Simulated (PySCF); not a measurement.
# Two-component Hartree-Fock for Ac⁵²⁺ (actinium, charge +52)

Start: [Kr] 4d1; 4d3/2 filled at m_j = +3/2. Calculated with PySCF 2.14 in an even-tempered Gaussian basis (16 s from 8 bohr⁻², ratio 2.8; 14 p from 10 bohr⁻², ratio 2.8; 9 d from 10 bohr⁻², ratio 2.8; 3 f from 37 bohr⁻², ratio 3): generalised Hartree-Fock with the X2C-1e Hamiltonian and a Gaussian nucleus; one run each with spin-orbit coupling (SO) switched off, then screened by Boettger's factors.

| spinor shell | electrons | ε, spin-free (eV) | ε, screened SO (eV) | weight of nominal j (screened SO) | rms radius, screened SO (bohr) |
| --- | --- | --- | --- | --- | --- |
| 1s1/2 | 2 | -110199.5 | -110133.8 | 1.000 | 0.0161 |
| 2s1/2 | 2 | -22780.8 | -22758.8 | 1.000 | 0.0650 |
| 2p1/2 | 2 | -19620.3 | -22006.4 | 1.000 | 0.0546 |
| 2p3/2 | 4 | -19620.3 | -18746.8 | 1.000 | 0.0637 |
| 3s1/2 | 2 | -7737.6 | -7729.5 | 1.000 | 0.164 |
| 3p1/2 | 2 | -6831.3 | -7397.4 | 1.000 | 0.156 |
| 3p3/2 | 4 | -6831.3 | -6616.3 | 1.000 | 0.173 |
| 3d3/2 | 4 | -6008.2 | -6102.6 | 1.000 | 0.150 |
| 3d5/2 | 6 | -6008.2 | -5938.6 | 1.000 | 0.154 |
| 4s1/2 | 2 | -3588.3 | -3585.3 | 1.000 | 0.344 |
| 4p1/2 | 2 | -3254.9 | -3443.2 | 1.000 | 0.336 |
| 4p3/2 | 4 | -3254.9 | -3182.5 | 1.000 | 0.363 |
| 4d3/2 | 1 | -2950.9 | -2981.7 | 1.000 | 0.344 |

```tsv
quantity	spin-free	screened SO
E (hartree)	-23662.61465	-23730.99823
M_J	3/2	3/2
⟨J²⟩	4.186	3.750
⟨L²⟩	6.001	6.189
⟨S²⟩	0.750	0.939
```

Each row is a mean over spinors that exchange with the open shell spreads, by up to 16.602 eV (4p1/2).

Breit and QED terms are absent; they matter most for the inner s and p1/2 levels.

Densities and radii are taken from the X2C orbitals without a picture-change correction, which distorts them close to the nucleus.

Without spin-orbit coupling the j labels of p, d and f shells carry no meaning; the spin-free column gives the mean over the occupied spinors of each nl shell, and its ⟨J²⟩ belongs to a mixture of degenerate components.
